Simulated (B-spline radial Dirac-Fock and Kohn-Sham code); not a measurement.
# How the binding energies of Ac¹⁶⁺ add up

System: actinium as Ac¹⁶⁺, 1s2 2s2 2p6 3s2 3p6 3d10 4s2 4p6 4d10 4f14 5s2 5p6 5d5; nuclear rms radius 5.6697 fm (A = 227).

Input of the calculation (task.json; shells as n, l, electrons):

```json
{"items": [{
  "Z": 89,
  "q": 16,
  "cfg": [[1, 0, 2], [2, 0, 2], [2, 1, 6], [3, 0, 2], [3, 1, 6], [3, 2, 10], [4, 0, 2], [4, 1, 6], [4, 2, 10], [4, 3, 14], [5, 0, 2], [5, 1, 6], [5, 2, 5]],
  "A": 227,
  "rrms": 5.6697,
  "do": ["binding"]
}]}
```

Run with: `python xray_run.py task.json out`

These are calculated numbers from a radial finite-basis atomic code; the model is Dirac-Fock energy differences between relaxed states, corrected for Breit and QED terms. Electron correlation is not included. Energies are counted from the vacuum level.

All terms are in eV, carry their sign (relaxation lowers the binding energy) and add up to the binding energy; ⟨r⟩ is the mean radius of the orbital in the initial state.

```csv
subshell,−ε (Koopmans),relaxation,Gaunt,retardation,QED,binding energy,⟨r⟩ (bohr)
K (1s),107823.2,-93.12,-473.16,45.43,-227.60,107074.7,0.014
L1 (2s),20314.6,-52.65,-56.49,4.32,-36.85,20172.9,0.059
L2 (2p1/2),19550.0,-58.17,-95.60,9.39,-2.31,19403.3,0.048
L3 (2p3/2),16295.7,-52.77,-61.66,14.38,-4.62,16191.0,0.058
M1 (3s),5370.2,-26.57,-11.04,0.83,-8.68,5324.7,0.154
M2 (3p1/2),5024.7,-28.04,-18.80,1.54,-0.80,4978.6,0.145
M3 (3p3/2),4272.9,-25.12,-11.70,2.88,-1.23,4237.8,0.163
M4 (3d3/2),3723.3,-28.60,-8.44,0.82,0.62,3687.7,0.141
M5 (3d5/2),3569.4,-27.62,-5.91,0.89,0.23,3537.0,0.146
N1 (4s),1598.5,-8.69,-2.55,0.20,-2.28,1585.1,0.337
N2 (4p1/2),1443.2,-8.80,-4.39,0.36,-0.16,1430.2,0.336
N3 (4p3/2),1247.6,-7.37,-2.50,0.69,-0.28,1238.1,0.370
N4 (4d3/2),997.3,-7.64,-1.42,0.12,0.18,988.6,0.369
N5 (4d5/2),960.7,-7.21,-0.83,0.15,0.08,952.9,0.379
N6 (4f5/2),632.4,-7.78,0.02,-0.07,0.15,624.7,0.371
N7 (4f7/2),623.2,-7.55,0.29,-0.06,0.12,616.0,0.377
O1 (5s),569.8,-1.33,-0.63,0.05,-0.58,567.4,0.701
O2 (5p1/2),505.7,-1.27,-1.02,0.08,-0.03,503.5,0.726
O3 (5p3/2),457.6,-0.99,-0.57,0.17,-0.06,456.2,0.789
"O4,5 (5d)",359.6,-0.76,-0.18,0.03,0.03,358.7,0.877
```

For the deepest level, K (1s), the Breit terms make up -0.399 % of the binding energy, QED -0.213 % and orbital relaxation -0.087 %.

Spin-orbit splittings: 2p 3212.3 eV, 3p 740.8 eV, 3d 150.7 eV, 4p 192.1 eV, 4d 35.70 eV, 4f 8.70 eV, 5p 47.31 eV.

Going to the tabulated ground configuration of the next ion removes an electron from O4,5 (5d), computed at 358.7 eV. NIST lists 355 ± 3 eV as the ionisation energy of this species (theoretical), -3.73 eV from the computed value. Where a p, d or f shell is open in either ion the computed value averages over both j values and all terms, while the table refers to the lowest levels; that difference holds spin-orbit splitting (largest in heavy or highly charged ions), term energies where several electrons share open shells, and correlation, and it can reach 10 % or more.
